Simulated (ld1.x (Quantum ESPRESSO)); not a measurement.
Building the TM potential for zirconium (PBE, scalar-relativistic).

zirconium, norm-conserving Troullier–Martins (Kleinman–Bylander form), made with ld1.x (Quantum ESPRESSO) 7.5 (PBE, scalar-relativistic). Core [Ar] 3d10, reference 4s2 4p6 4d2 5s1 5p0 (charge +1). Waves: 4s (bound): rc 1.75 bohr; 4p (bound): rc 2.05 bohr; 4d (bound): rc 2.60 bohr. Local part: the d channel. Core correction: full core density, not smoothed (it rises at the typed radius of 1.70 bohr, so ld1.x skipped the fit).

Occupied shells without a wave of their own: 5s. They enter only through the test configuration that unscreens the potential, and ld1.x also counts them in the model core charge.

All-electron outer shells of the reference configuration (PBE, scalar-relativistic, ld1.x):

| shell | level (eV) | outermost node (bohr) | outermost maximum (bohr) |
| --- | --- | --- | --- |
| 3d | -181.39 | – | 0.35 |
| 4s | -61.18 | 0.55 | 1.08 |
| 4p | -39.14 | 0.56 | 1.17 |
| 4d | -9.98 | 0.58 | 1.59 |
| 5s | -9.94 | 1.46 | 3.00 |
| 5p | -6.26 | 1.68 | 3.71 |

Results:

- Cutoffs needed: 40 Ry and 60 Ry (the cutoffs (Ry, on a coarse ladder) from which the occupation-weighted sum of valence levels, in a spherical-Bessel basis at the reference potential, stays within 10 and 1 mRy of its value at 400 Ry)
- Ghost test: no extra level below or beside the all-electron valence levels (s, p, d, f tested) (spherical-Bessel basis up to 400 Ry, 20 bohr box)
- Largest excitation error: -674 meV (all-electron minus pseudo) for 4s2 4p6 4d1 5s0 5p0, out of 7 test configurations

ld1.x takes every shell without a wave as core, so the model core holds the 5s electrons as well and exchange and correlation see them twice. This cancels in the reference configuration, but the file is broken for other ones, and its errors say nothing about a proper core correction.

Generation and tests took about 1.7 s on one core of a shared server CPU.
